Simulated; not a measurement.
Reactions of `C=C([SiH3])CC`.

Computed with an electronic-structure code on PBE0-D4/def2-TZVP structures; ΔE is electronic, products minus reactants. CCSD(T)/CBS adds triple-zeta CCSD(T) − MP2 to the extrapolated MP2 energy (def2 sets, frozen cores). This one scheme is used for every species. DFT in def2-TZVPP. One conformer a species, not always the lowest. Close contacts that the SMILES don't draw, and that count in the energies: H···Al 1.99 Å in `B[NH][AlH][Cl]`.

| reaction | r2SCAN-D4 (kJ/mol) | B2PLYP (kJ/mol) | CCSD(T)/CBS(def2) (kJ/mol) |
| --- | --- | --- | --- |
| `C=C([SiH3])CC` → `C[Si]1(C)CC1` | -62 | -42 | -44 |
| `C=C([SiH3])CC` → `C=CCC` + `[SiH2]` | 252 | 225 | 233 |
| `C=C([SiH3])CC` → `CC/C=C/[SiH3]` | -8 | -9 | -6 |
| `C=C([SiH3])CC` + `[OH][Al]([F])[SH]` → `C[O][Al]([F])[SH]` + `C=C(C)[SiH3]` | 53 | 50 | 60 |
| `C=C([SiH3])CC` → `C1CC[SiH2]C1` | -97 | -84 | -92 |
| `C=C([SiH3])CC` + `B[NH][AlH][Cl]` → `[SiH3][NH][AlH][Cl]` + `BC(=C)CC` | 53 | 40 | 45 |
| `C=C([SiH3])CC` + CH₃OH → `CCOC` + `C=C[SiH3]` | 29 | 26 | 35 |

Largest T1 diagnostic: 0.014, for `[SiH2]`.

Wall times of runs on species here: PBE0-D4/def2-TZVP vibrational analysis (11 runs), 0.9 s to 5.2 min each. They ran on 2 to 4 threads of various Arm Neoverse and Intel Xeon processors (where recorded). Some shared hosts; development build.
